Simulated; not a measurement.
Input (BLYP/def2-TZVPD):

Input:
```yaml
crystal:
  periodic: [false, false, false]
  atoms:
    - {symbol: Cu, position_ang: [0.00000000, 0.00000000, 0.00000000]}
    - {symbol: Cl, position_ang: [0.00000000, 0.00000000, 2.15891506]}
    - {symbol: Cl, position_ang: [-0.00000000, -0.00000000, -2.15891506]}
basis:
  gaussian:
    orbitals: def2-TZVPD
hamiltonian:
  xc: {name: BLYP}
total_charge: -1
output: {forces: true}
```

Output:

```
Functional definition: BLYP
integrals: 0.07 GiB planned
1029 factors; their error is unknown
mean field: 0.44 GiB planned
mean field evaluation 1: about -69387.5060 eV, gradient 4.5e2 eV
mean field evaluation 2: about -68214.2464 eV, gradient 9.9e2 eV
mean field evaluation 4: about -69562.0220 eV, gradient 2.8e2 eV
mean field evaluation 8: about -69695.5343 eV, gradient 2.1e0 eV
mean field evaluation 16: about -69695.5199 eV, gradient 1.5e-3 eV
mean field evaluation 32: about -69671.4124 eV, gradient 1.1e1 eV
mean field -69695.51991138 eV, -2561.2631154229 hartree, gradient 2.6e-5 eV, S^2 0.000000; 2 other end points of the search recorded, 0 dependent functions left out
the calculation of the forces begins
reference -69695.52018724 eV, -2561.2631255609 hartree; 32, 32 occupied and 108, 108 virtual orbitals, 1029 factors
Total energy: -69695.52018724 eV, -2561.2631255609 hartree
Atom 0 at     0.000000     0.000000     0.000000 Å, force    -0.000000     0.000000    -0.000000 eV/Å
Atom 1 at     0.000000     0.000000     2.158915 Å, force     0.000000    -0.000000     0.054005 eV/Å
Atom 2 at    -0.000000    -0.000000    -2.158915 Å, force     0.000000    -0.000000    -0.054005 eV/Å
Dipole moment:    -0.000000     0.000000     0.000000 e Å
```
